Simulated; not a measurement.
Nudged elastic band run: C2H5BN, charge -1

Input:

```yaml
crystal:
  periodic: [false, false, false]
  atoms:
    - { symbol: B, position_ang: [0.026892, 1.122906, -0.395635] }
    - { symbol: C, position_ang: [0.094971, -0.286633, 0.178752] }
    - { symbol: C, position_ang: [0.619273, -0.65223, -0.996687] }
    - { symbol: "N", position_ang: [-0.201157, -1.059034, 1.297522] }
    - { symbol: H, position_ang: [0.934663, 1.960269, -0.220534] }
    - { symbol: H, position_ang: [-1.017, 1.576207, -0.912655] }
    - { symbol: H, position_ang: [0.865022, 0.161006, -1.747448] }
    - { symbol: H, position_ang: [-0.249419, -2.061505, 1.044371] }
    - { symbol: H, position_ang: [-1.073244, -0.760977, 1.752314] }
total_charge: -1
basis:
  gaussian: { orbitals: def2-SVP }
hamiltonian:
  xc: lda
neb:
  order_check: false
  images: 7
  f_tol: 0.03
  max_iterations: 60
  final_atoms:
    - { symbol: B, position_ang: [-0.16638127, 1.33544971, 0.12994622] }
    - { symbol: C, position_ang: [0.2474164, -0.16537515, -0.06622953] }
    - { symbol: C, position_ang: [0.51964806, -1.32833976, -0.69377281] }
    - { symbol: "N", position_ang: [-0.24865487, 0.18067772, 1.16131171] }
    - { symbol: H, position_ang: [0.65205948, 2.24216364, 0.37497736] }
    - { symbol: H, position_ang: [-1.1931805, 1.70495041, -0.480114] }
    - { symbol: H, position_ang: [0.90425301, -1.34753345, -1.73048685] }
    - { symbol: H, position_ang: [0.37478649, -2.31215995, -0.19409177] }
    - { symbol: H, position_ang: [-1.0899458, -0.30982417, 1.49845967] }
  initial_path:
    images:
      - { positions_ang: [[0.026892, 1.122906, -0.395635], [0.094971, -0.286633, 0.178752], [0.619273, -0.65223, -0.996687], [-0.201157, -1.059034, 1.297522], [0.934663, 1.960269, -0.220534], [-1.017, 1.576207, -0.912655], [0.865022, 0.161006, -1.747448], [-0.249419, -2.061505, 1.044371], [-1.073244, -0.760977, 1.752314]] }
      - { positions_ang: [[-0.00668012, 1.14581554, -0.33383921], [0.12624168, -0.27016791, 0.16891536], [0.65589644, -0.75825209, -0.94494911], [-0.24834147, -1.01415361, 1.29910683], [0.83047369, 1.93545883, -0.39914136], [-1.03908548, 1.6186681, -0.61543474], [0.9836654, -0.00037064, -1.70166513], [-0.16358743, -1.954277, 0.84995382], [-1.13858171, -0.70271222, 1.67705353]] }
      - { positions_ang: [[-0.04025225, 1.16872508, -0.27204341], [0.15751236, -0.25370281, 0.15907872], [0.69251989, -0.86427419, -0.89321121], [-0.29552593, -0.96927323, 1.30069167], [0.72628437, 1.91064867, -0.57774873], [-1.06117097, 1.66112921, -0.31821449], [1.1023088, -0.16174729, -1.65588226], [-0.07775586, -1.847049, 0.65553664], [-1.20391942, -0.64444743, 1.60179307]] }
      - { positions_ang: [[-0.07382437, 1.19163462, -0.21024762], [0.18878305, -0.23723772, 0.14924209], [0.72914333, -0.97029628, -0.84147332], [-0.3427104, -0.92439284, 1.3022765], [0.62209506, 1.8858385, -0.75635609], [-1.08325645, 1.70359031, -0.02099423], [1.2209522, -0.32312393, -1.61009939], [0.00807571, -1.739821, 0.46111946], [-1.26925712, -0.58618265, 1.5265326]] }
      - { positions_ang: [[-0.1073965, 1.21454415, -0.14845183], [0.22005373, -0.22077263, 0.13940545], [0.76576677, -1.07631837, -0.78973542], [-0.38989487, -0.87951246, 1.30386133], [0.51790575, 1.86102833, -0.93496345], [-1.10534193, 1.74605141, 0.27622602], [1.3395956, -0.48450057, -1.56431652], [0.09390728, -1.632593, 0.26670228], [-1.33459483, -0.52791787, 1.45127214]] }
      - { positions_ang: [[-0.12214269, 1.24477054, -0.07885232], [0.2268944, -0.20692326, 0.0879967], [0.7042371, -1.13932372, -0.76574477], [-0.35458487, -0.61446491, 1.26822393], [0.55144418, 1.95631216, -0.60747825], [-1.12730158, 1.73577616, 0.08714102], [1.23075995, -0.70025879, -1.6058591], [0.16412708, -1.80248474, 0.15150377], [-1.27343257, -0.47339444, 1.46306902]] }
      - { positions_ang: [[-0.13688888, 1.27499693, -0.00925281], [0.23373506, -0.19307389, 0.03658796], [0.64270742, -1.20232907, -0.74175412], [-0.31927487, -0.34941737, 1.23258652], [0.58498262, 2.05159599, -0.27999305], [-1.14926122, 1.72550091, -0.10194399], [1.1219243, -0.91601701, -1.64740168], [0.23434688, -1.97237647, 0.03630526], [-1.21227032, -0.41887102, 1.47486591]] }
      - { positions_ang: [[-0.15163508, 1.30522332, 0.0603467], [0.24057573, -0.17922452, -0.01482078], [0.58117774, -1.26533441, -0.71776346], [-0.28396487, -0.08436982, 1.19694912], [0.61852105, 2.14687981, 0.04749216], [-1.17122086, 1.71522566, -0.291029], [1.01308866, -1.13177523, -1.68894427], [0.30456669, -2.14226821, -0.07889325], [-1.15110806, -0.36434759, 1.48666279]] }
      - { positions_ang: [[-0.16638127, 1.33544971, 0.12994622], [0.2474164, -0.16537515, -0.06622953], [0.51964806, -1.32833976, -0.69377281], [-0.24865487, 0.18067772, 1.16131171], [0.65205948, 2.24216364, 0.37497736], [-1.1931805, 1.70495041, -0.480114], [0.90425301, -1.34753345, -1.73048685], [0.37478649, -2.31215995, -0.19409177], [-1.0899458, -0.30982417, 1.49845967]] }
```

Command:

```bash
$ dft run input.yaml --threads 1 --pin off --max-ram 2048MiB --backend cpu --events-out ev --progress --plain --runs-dir out
```

Output, in part (warnings, iteration lines, the closing report on the highest movable image, with atoms numbered from 0):

```
NEB end point (image 0): max|allowed force component| = 1.787e-2 eV/Å (the criterion of neb.relax_end_points is 1.000e-2)
NEB end point (image 8): max|allowed force component| = 9.811e-3 eV/Å (the criterion of neb.relax_end_points is 1.000e-2)
NEB iter   1: max|band force component| = 5.908e0 eV/Å  barrier→ = 2.3584 eV  barrier← = 4.1567 eV  Δτ_max = 0.1998 Å  (295 SCF iters)
NEB iter   2: max|band force component| = 2.060e0 eV/Å  barrier→ = 1.6220 eV  barrier← = 3.4203 eV  Δτ_max = 0.2000 Å  (250 SCF iters)
NEB iter   3: max|band force component| = 1.696e0 eV/Å  barrier→ = 1.4875 eV  barrier← = 3.2858 eV  Δτ_max = 0.2000 Å  (237 SCF iters)
NEB iter   4: max|band force component| = 7.777e-1 eV/Å  barrier→ = 1.3595 eV  barrier← = 3.1578 eV  Δτ_max = 0.1689 Å  (230 SCF iters)
NEB iter   5: max|band force component| = 7.520e-1 eV/Å  barrier→ = 1.1018 eV  barrier← = 2.9001 eV  Δτ_max = 0.1631 Å  (221 SCF iters)
NEB iter   6: max|band force component| = 6.570e-1 eV/Å  barrier→ = 0.8612 eV  barrier← = 2.6595 eV  Δτ_max = 0.0781 Å  (224 SCF iters)
NEB iter   7: max|band force component| = 7.325e-1 eV/Å  barrier→ = 0.8744 eV  barrier← = 2.6727 eV  Δτ_max = 0.0390 Å  (227 SCF iters)
NEB iter   8: max|band force component| = 5.825e-1 eV/Å  barrier→ = 0.8624 eV  barrier← = 2.6607 eV  Δτ_max = 0.0769 Å  (217 SCF iters)
NEB iter   9: max|band force component| = 7.140e-1 eV/Å  barrier→ = 0.9281 eV  barrier← = 2.7263 eV  Δτ_max = 0.0388 Å  (234 SCF iters)
NEB iter  10: max|band force component| = 1.293e0 eV/Å  barrier→ = 0.9702 eV  barrier← = 2.7684 eV  CI = image 3  Δτ_max = 0.0389 Å  (232 SCF iters)
NEB iter  11: max|band force component| = 1.242e0 eV/Å  barrier→ = 1.0349 eV  barrier← = 2.8332 eV  CI = image 3  Δτ_max = 0.0778 Å  (232 SCF iters)
NEB iter  12: max|band force component| = 8.925e-1 eV/Å  barrier→ = 1.1394 eV  barrier← = 2.9377 eV  CI = image 3  Δτ_max = 0.1567 Å  (228 SCF iters)
NEB iter  13: max|band force component| = 1.156e0 eV/Å  barrier→ = 1.1442 eV  barrier← = 2.9425 eV  CI = image 3  Δτ_max = 0.0776 Å  (239 SCF iters)
NEB iter  14: max|band force component| = 6.438e-1 eV/Å  barrier→ = 1.1471 eV  barrier← = 2.9453 eV  CI = image 3  Δτ_max = 0.0780 Å  (222 SCF iters)
NEB iter  15: max|band force component| = 2.687e-1 eV/Å  barrier→ = 1.1388 eV  barrier← = 2.9371 eV  CI = image 3  Δτ_max = 0.1560 Å  (227 SCF iters)
NEB iter  16: max|band force component| = 4.105e-1 eV/Å  barrier→ = 1.1273 eV  barrier← = 2.9256 eV  CI = image 3  Δτ_max = 0.0765 Å  (220 SCF iters)
NEB iter  17: max|band force component| = 2.810e-1 eV/Å  barrier→ = 1.1151 eV  barrier← = 2.9134 eV  CI = image 3  Δτ_max = 0.0775 Å  (225 SCF iters)
NEB iter  18: max|band force component| = 1.921e-1 eV/Å  barrier→ = 1.1109 eV  barrier← = 2.9092 eV  CI = image 3  Δτ_max = 0.0220 Å  (217 SCF iters)
NEB iter  19: max|band force component| = 7.036e-2 eV/Å  barrier→ = 1.1086 eV  barrier← = 2.9069 eV  CI = image 3  Δτ_max = 0.0097 Å  (227 SCF iters)
NEB iter  20: max|band force component| = 3.409e-2 eV/Å  barrier→ = 1.1084 eV  barrier← = 2.9067 eV  CI = image 3  Δτ_max = 0.0041 Å  (222 SCF iters)
NEB iter  21: max|band force component| = 1.742e-2 eV/Å  barrier→ = 1.1084 eV  barrier← = 2.9066 eV  CI = image 3  Δτ_max = 0.0000 Å  (421 SCF iters)
Total energy: -4274.95045153 eV, -157.1015314283 hartree
Atom 0 at    -0.081306     1.161027    -0.292000 Å, force    -0.003807     0.011446    -0.005573 eV/Å
Atom 1 at     0.230180    -0.122839     0.418684 Å, force     0.000178    -0.017453     0.005854 eV/Å
Atom 2 at     0.488154    -0.714590    -0.827408 Å, force    -0.001772     0.001845    -0.001551 eV/Å
Atom 3 at    -0.285861    -1.039651     1.263798 Å, force     0.000869     0.010468    -0.000664 eV/Å
Atom 4 at     0.790512     1.850092    -0.823177 Å, force     0.000522     0.001603    -0.000580 eV/Å
Atom 5 at    -1.234236     1.623030    -0.275501 Å, force     0.002000     0.000549    -0.000191 eV/Å
Atom 6 at     1.341317    -0.354563    -1.450202 Å, force     0.001911     0.000476     0.000577 eV/Å
Atom 7 at    -0.186030    -1.706408     0.123347 Å, force     0.000700    -0.005711    -0.000636 eV/Å
Atom 8 at    -1.062728    -0.696090     1.862458 Å, force    -0.000601    -0.003224     0.002764 eV/Å
Dipole moment:    -0.050455    -0.110788     0.369747 e Å
```

The forces met the threshold. The profile has 2 maxima (images 3, 6) with wells between them (image 4): this band takes more than one step, which may be the mechanism or a detour left from its start path. Neighbouring images differ by up to 2.0 eV, so the band resolves the path poorly. A vibrational analysis at the climbing image gives one clearly imaginary mode, 1599i cm⁻¹: a first-order saddle point. The orbitals stay closed-shell, which can raise the energy where a bond breaks towards radicals; this wasn't checked here. Limits of this set-up: an anion without diffuse functions, the dipole of an ion depends on the origin.

Final band (atoms are numbered from 1 in the order of the input):

```json
{"image": "0", "path coordinate (Å)": "0.00", "energy (eV)": "0.00", "N4–H8 (Å)": "1.04", "B1–N4 (Å)": "2.77", "C3–H8 (Å)": "2.63"}
{"image": "1", "path coordinate (Å)": "0.63", "energy (eV)": "0.04", "N4–H8 (Å)": "1.04", "B1–N4 (Å)": "2.71", "C3–H8 (Å)": "2.54"}
{"image": "2", "path coordinate (Å)": "1.26", "energy (eV)": "0.28", "N4–H8 (Å)": "1.05", "B1–N4 (Å)": "2.70", "C3–H8 (Å)": "2.13"}
{"image": "3", "path coordinate (Å)": "1.89", "energy (eV)": "1.11", "N4–H8 (Å)": "1.32", "B1–N4 (Å)": "2.70", "C3–H8 (Å)": "1.53"}
{"image": "4", "path coordinate (Å)": "2.82", "energy (eV)": "-0.90", "N4–H8 (Å)": "2.19", "B1–N4 (Å)": "2.71", "C3–H8 (Å)": "1.12"}
{"image": "5", "path coordinate (Å)": "3.75", "energy (eV)": "-0.75", "N4–H8 (Å)": "2.77", "B1–N4 (Å)": "2.60", "C3–H8 (Å)": "1.12"}
{"image": "6", "path coordinate (Å)": "4.69", "energy (eV)": "-0.43", "N4–H8 (Å)": "2.86", "B1–N4 (Å)": "2.31", "C3–H8 (Å)": "1.10"}
{"image": "7", "path coordinate (Å)": "5.62", "energy (eV)": "-1.38", "N4–H8 (Å)": "3.06", "B1–N4 (Å)": "1.65", "C3–H8 (Å)": "1.11"}
{"image": "8", "path coordinate (Å)": "6.55", "energy (eV)": "-1.80", "N4–H8 (Å)": "2.91", "B1–N4 (Å)": "1.55", "C3–H8 (Å)": "1.11"}
```

The run took 3.4 min on 1 thread of Arm Neoverse V1, with other jobs on the host, peak memory 0.25 GiB.
